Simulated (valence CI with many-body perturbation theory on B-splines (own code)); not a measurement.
## Mc CI: electric-dipole lines

Computed by configuration interaction combined with many-body perturbation theory (CI+MBPT): five valence electrons over a frozen Dirac-Fock core [Ne], radial functions for each j: 9 s, 9 p, 8 d, 6 f, 3 g, 1 h, with the one-electron correlation potential Σ1, the two-electron term Σ2, the three-electron term Σ3, Breit, model QED; selected CI, second order for the rest (own B-spline code, finite nucleus).

No measured spectrum was set against this ion. As an estimate, large intervals hold to a few tenths of a per cent, small ones and those within an open d or f shell to about a per cent. Among the levels kept, up to 630 cm⁻¹ of a level comes from second order outside the variational space, and about a tenth of that is noise between levels of different J, which matters for small intervals. The start configuration was taken from a lighter ion of the sequence.

Lines 201 to 223 of 223 in falling wavelength, among levels below 375.37 Ry, chosen from the strongest by gf and those to the six lowest levels. Wavelengths and rates use the calculated energies. Electric multipoles are in the length gauge, E1 and E2 with the static RPA response of the core. Weak lines are less certain than strong ones. Lines between different terms over intervals too small for the method are left out, as are lines whose strength nearly cancels. The highest levels of a list are the least certain.

Levels are named by their leading jj configuration (3d3/2^4 stands for four electrons in 3d with j = 3/2), which in mixed levels can hold well under half, so a name can repeat and another be missing. Letters in brackets count levels of one name in rising energy.

```tsv
λ vac (Å)	Upper	Lower	A (s⁻¹)	log gf	Branch %
3.126	(3s^2 3p1/2 3p3/2 3d3/2) J=1/2 [b]	(3s^2 3p1/2^2 3p3/2) J=3/2	3.84e+14	0.05	100.0
3.123	(3s^2 3p1/2 3d3/2^2) J=1/2	(3s^2 3p1/2^2 3d3/2) J=3/2	3.60e+14	0.02	100.0
3.120	(3s^2 3p1/2 3p3/2 3d3/2) J=3/2 [c]	(3s^2 3p1/2^2 3p3/2) J=3/2	5.73e+14	0.52	100.0
3.118	(3s^2 3p1/2 3d3/2 3d5/2) J=3/2 [b]	(3s^2 3p1/2^2 3d5/2) J=5/2	4.42e+14	0.41	99.1
3.112	(3s^2 3p1/2 3d3/2^2) J=3/2	(3s^2 3p1/2^2 3d3/2) J=3/2	5.71e+14	0.52	100.0
2.794	(3s 3p1/2^2 3p3/2 3d5/2) J=5/2	(3s^2 3p1/2^2 3d3/2) J=3/2	1.55e+07	-6.96	0.0
2.780	(3s 3p1/2^2 3p3/2 3d5/2) J=3/2 [a]	(3s^2 3p1/2^2 3d3/2) J=3/2	7.05e+11	-2.49	3.9
2.760	(3s^2 3p1/2 3d3/2 3d5/2) J=5/2 [a]	(3s^2 3p1/2^2 3d3/2) J=3/2	2.12e+08	-5.84	0.0
2.757	(3s 3p1/2^2 3p3/2 3d5/2) J=1/2	(3s^2 3p1/2^2 3d3/2) J=3/2	1.57e+11	-3.45	3.2
2.757	(3s^2 3p1/2 3p3/2 3d5/2) J=3/2 [a]	(3s^2 3p1/2^2 3p3/2) J=3/2	3.60e+11	-2.78	10.9
2.755	(3s 3p1/2^2 3p3/2 3d5/2) J=3/2 [b]	(3s^2 3p1/2^2 3d3/2) J=3/2	4.59e+10	-3.68	0.1
2.753	(3s^2 3p1/2 3p3/2 3d5/2) J=5/2 [a]	(3s^2 3p1/2^2 3p3/2) J=3/2	7.52e+10	-3.29	2.6
2.750	(3s^2 3p1/2 3d3/2 3d5/2) J=5/2 [b]	(3s^2 3p1/2^2 3d3/2) J=3/2	2.03e+09	-4.86	0.0
2.747	(3s^2 3p1/2 3d3/2 3d5/2) J=3/2 [a]	(3s^2 3p1/2^2 3d3/2) J=3/2	1.73e+11	-3.11	1.8
2.742	(3s^2 3p1/2 3d3/2 3d5/2) J=1/2	(3s^2 3p1/2^2 3d3/2) J=3/2	9.69e+09	-4.66	0.2
2.738	(3s^2 3p1/2 3p3/2 3d5/2) J=5/2 [b]	(3s^2 3p1/2^2 3p3/2) J=3/2	2.72e+10	-3.74	0.4
2.723	(3s^2 3p1/2 3p3/2 3d5/2) J=3/2 [b]	(3s^2 3p1/2^2 3p3/2) J=3/2	2.52e+11	-2.95	5.3
2.722	(3s^2 3p1/2 3p3/2 3d5/2) J=1/2	(3s^2 3p1/2^2 3p3/2) J=3/2	6.35e+11	-2.85	11.2
2.697	(3s^2 3p1/2 3d3/2 3d5/2) J=5/2 [c]	(3s^2 3p1/2^2 3d3/2) J=3/2	2.25e+10	-3.83	0.0
2.687	(3s^2 3p1/2 3d3/2 3d5/2) J=3/2 [b]	(3s^2 3p1/2^2 3d3/2) J=3/2	8.37e+10	-3.44	0.0
2.679	(3s 3p1/2^2 3d3/2^2) J=3/2	(3s^2 3p1/2^2 3p3/2) J=3/2	3.59e+07	-6.81	0.0
2.668	(3s 3p1/2^2 3d3/2^2) J=5/2	(3s^2 3p1/2^2 3p3/2) J=3/2	2.23e+11	-2.84	39.5
2.645	(3s 3p1/2^2 3d3/2^2) J=1/2	(3s^2 3p1/2^2 3p3/2) J=3/2	1.51e+09	-5.50	0.5
```

Problem. How does gf follow from A for the line at 2.755 Å?

Solution. gf = 1.4992 × (2J+1)_upper × A / σ², with σ = 36296520 cm⁻¹ and 2J+1 = 4: gf = 0.000209.

Time and hardware: the calculation behind this took 2.7 min of wall time on one thread of Arm Neoverse V1. The host was shared, so the time is rough.
